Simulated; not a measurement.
Results of a calculation; reference values are marked as such.
Valence configurations of Es (all share [Rn]). Level of theory: non-relativistic Kohn-Sham, PBE, spin-polarised, spherical densities, point nucleus; open shells are filled with parallel spins first (spin-orbit coupling, left out, can overturn this in heavy ions); relativity is left out, which matters for an element this heavy (a radial shooting solver on a logarithmic mesh with Libxc functionals). Energies are relative to 5f11 7s2; eigenvalues in eV for spin up.

| valence | E (eV) | moment (Bohr magnetons) | e(5f) | e(6d) | e(7p) | e(7s) |
|---|---|---|---|---|---|---|
| 5f12 7s1 | -6.059 | 3 | -6.405 | - | - | -2.380 |
| 5f11 7s2 | 0.000 | 3 | -13.947 | - | - | -3.356 |
| 5f11 6d1 7s1 | 0.683 | 5 | -12.090 | -1.680 | - | -3.066 |
| 5f11 7s1 7p1 | 1.531 | 5 | -14.877 | - | -2.081 | -4.199 |
| 5f10 6d2 7p1 | 12.936 | 7 | -18.219 | -3.538 | -1.749 | - |
| 5f9 6d2 7s2 | 25.815 | 7 | -24.791 | -5.157 | - | -4.103 |
| 5f9 6d3 7p1 | 26.451 | 9 | -23.323 | -4.613 | -1.773 | - |
| 5f9 6d2 7s1 7p1 | 27.250 | 9 | -25.600 | -5.989 | -2.245 | -4.884 |
| 5f8 6d2 7s2 7p1 | 48.944 | 9 | -33.815 | -8.858 | -2.679 | -5.715 |

NIST lists [Rn] 5f11 7s2 as the ground configuration; this level of theory puts 5f12 7s1 lower, by 6.059 eV. The energies are those of spherical high-spin densities, not of single terms. No valid solution was reached for [Rn] 5f13. Relativity is left out, which favours d and f over s occupation in heavy atoms.

Time and hardware: 10 timed runs behind this (1 unconverged or failed) lasted 0.35 to 4.1 s of wall time each (median 0.4 s), on one thread (processor not recorded).
